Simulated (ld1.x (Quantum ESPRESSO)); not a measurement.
**Ranking RRKJ potentials for Cf**

All share these settings but for the change named:

```json
{"Element": "Cf", "Generator": "ld1.x (Quantum ESPRESSO) 7.5", "Type": "norm-conserving RRKJ (Kleinman–Bylander form)", "Functional": "PBE", "Relativity": "scalar-relativistic", "Frozen core": "[Xe] 4f14 5d10", "Valence charge": "20", "Reference configuration": "5f10 6s2 6p6 6d0 7s1 7p0 (charge +1)", "Partial waves": "6p (bound): rc 2.20 bohr; 6d (bound, empty): rc 2.90 bohr; 5f (bound): rc 1.50 bohr; 6s (bound): rc 1.65 bohr", "Local potential": "the s channel", "Core correction": "none"}
```

Occupied shells without a wave of their own: 7s. They enter only through the test configuration that unscreens the potential.

Test errors are all-electron minus pseudo excitation energies from the reference, over 5f10 6s2 6p6 6d0 7s2 7p0; 5f10 6s2 6p6 6d0 7s0 7p0; 5f9 6s2 6p6 6d0 7s0 7p0; 5f8 6s2 6p6 6d0 7s0 7p0; 5f10 6s2 6p6 6d0 7s0 7p2; 5f10 6s2 6p5 6d0 7s2 7p0; 5f10 6s2 6p6 6d0 7s1.5 7p0. None of these files shows a bound ghost.

The base gives 486.1 meV.

Of 8 variants that were run, those that failed, showed a ghost or another fault, or gave nearly equal values are left out.

A variant can come out equal or close to the base, since the largest error may sit in a test that the change hardly touches while other tests move.

(1) Rank these variants by their largest absolute test error, smallest first.
A. wave 6p (bound): rc 2.20 bohr becomes 6p (bound): rc 1.94 bohr
B. wave 6p (bound): rc 2.20 bohr becomes 6p (bound): rc 2.22 bohr
C. wave 6p (bound): rc 2.20 bohr becomes 6p (bound): rc 3.04 bohr

Answers

(1) C (422.5 meV), B (486.1 meV), A (640.7 meV).

Timing: 4 timed runs behind this took 2.6 to 2.7 s of wall time each, on one thread (processor not recorded).
